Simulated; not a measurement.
Consider the ligand exchange at a B–C bond: `OBCCO` + `OCO` → `OBOCO` + ethanol.

Calculated with an electronic-structure code (gas phase, PBE0-D4/def2-TZVP geometries, no zero-point term in ΔE). CBS: MP2 limit from def2 TZ/QZ plus the TZ coupled-cluster correction, frozen cores. This one scheme is used for every species. DFT in def2-TZVPP. B3LYP here is the variant with VWN-RPA as its local correlation; programs differ in this. Each species was taken in one conformer, which may not be the lowest.

Problem. Is it downhill or uphill in electronic energy at CCSD(T)/CBS, and by how much? (Estimate.)

Solution. The calculation gave: Downhill: ΔE = -126.2 kJ/mol.

Problem. What do these levels give: B3LYP-D4, ωB97X-V, ωB97M-V, PBE, B3LYP, CCSD(T)/def2-TZVPP? (An estimate is asked.)

Solution. Computed: B3LYP-D4 -131.0, ωB97X-V -126.6, ωB97M-V -127.1, PBE -122.2, B3LYP -131.6, CCSD(T)/def2-TZVPP -128.2 kJ/mol.

Largest T1 diagnostic among the species: 0.013.

In def2-TZVPP, CCSD(T) changes the Hartree–Fock value by +11.7 kJ/mol (the triples alone add +0.7 kJ/mol) and MP2 changes it by +10.8 kJ/mol.

Wall times of runs on species here (7 to 12 atoms): PBE0-D4/def2-TZVPP single point (4 runs), 1 to 2.3 s each on 2 to 4 threads; PBE0-D4/def2-TZVP vibrational analysis, 63 s on 2 threads. They ran on various AMD EPYC, Arm Neoverse and Intel Xeon processors (where recorded). Some hosts were shared with other jobs. The program was a development build.
